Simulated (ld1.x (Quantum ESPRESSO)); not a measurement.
cerium: ultrasoft pseudisation with LDA (PZ), fully relativistic reference atom.

ld1.x (Quantum ESPRESSO) 7.5 input, shortened:

```
&input
   title='Ce', zed=58., rel=2, dft='PZ', iswitch=3,
   config='[Xe] 4f1 5d1 6s2 6p0', rel_dist='average'
 /
 &inputp
   pseudotype=3, tm=.true., lloc=-1, rcloc=2.70,
   nlcc=.true., rcore=2.55,
   which_augfun='PSQ', rmatch_augfun_nc=.true.
 /
6
6S  1  0   2.00   0.00  3.00  3.55  0.0
6S  1  0   0.00   0.05  3.00  3.55  0.0
6P  2  1   0.00   0.00  2.80  3.55  0.0
6P  2  1   0.00   4.30  2.80  3.55  0.0
5D  3  2   1.00   0.00  2.20  2.50  0.0
5D  3  2   0.00   1.25  2.20  2.50  0.0
 &test
   configts(1)='5d1 6s2 6p0'
 /
```

Open shells are filled in proportion to 2j + 1 (rel_dist='average').

Task: Does the generator finish with these settings?

Result: No. ld1.x (Quantum ESPRESSO) 7.5 stopped with "run_pseudo: Errors in PS-KS equation": the pseudo-atom solver did not find the valence states with the expected number of nodes, which is the usual sign of a ghost state. Before that it printed "Warning: n=1, l=0 expected 0 nodes, found 1".

Time and hardware: the calculation behind this lasted 1.1 s of wall time on one thread (processor not recorded).
